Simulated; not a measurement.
The first iterations of a band of C2H7NOSi (12 atoms, charge 0, multiplicity 1).

Level of theory: RKS PBE0-D4/def2-SVP.

- movable images: 7
- climbing image: yes
- spring: 5.0 eV/Å²
- optimiser: quadratic models (default)
- start path: through a guess of the saddle point
- force threshold: 0.03 eV/Å
- iteration limit: 60
- end points: relaxed

Initial state:

```xyz
12
Properties=species:S:1:pos:R:3
N -1.626 1.322 -0.420
Si -0.815 -0.161 -0.174
C 0.655 -0.249 1.003
C 1.418 -0.697 -0.261
O 0.405 -0.587 -1.273
H -1.140 2.194 -0.588
H -2.590 1.355 -0.725
H -1.902 -1.174 -0.050
H 0.991 0.715 1.414
H 0.619 -0.986 1.817
H 1.785 -1.735 -0.195
H 2.277 -0.051 -0.514
```

Final state:

```xyz
12
Properties=species:S:1:pos:R:3
N -1.807 1.446 0.061
Si -1.409 -0.166 0.511
C 0.501 0.066 0.785
C 1.100 -0.968 -0.144
O 0.342 -0.865 -1.342
H -1.149 2.207 -0.086
H -2.755 1.713 -0.180
H 0.445 -1.666 -1.867
H 0.841 1.080 0.510
H 0.796 -0.115 1.833
H 0.995 -1.978 0.299
H 2.177 -0.808 -0.345
```

| iteration | highest image above the first end (eV) | largest band force component (eV/Å) |
| --- | --- | --- |
| 1 | 5.504 | 11.008 |
| 2 | 3.756 | 4.037 |
| 3 | 3.033 | 1.910 |

Problem. Does the band converge within its limit, and where does its top end?

Solution. It converged. It ended after 11 iterations with the highest image 2.964 eV above the first end. Neighbouring images differ by up to 1.7 eV, so the band resolves the path poorly. A vibrational analysis at the climbing image gives one clearly imaginary mode, 1444i cm⁻¹: a first-order saddle point. The orbitals stay closed-shell, which can raise the energy where a bond breaks towards radicals; this wasn't checked here.

The run took 3.5 min on 2 threads of AMD EPYC 7R32 (Zen 2), with other jobs on the host, peak memory 0.28 GiB.
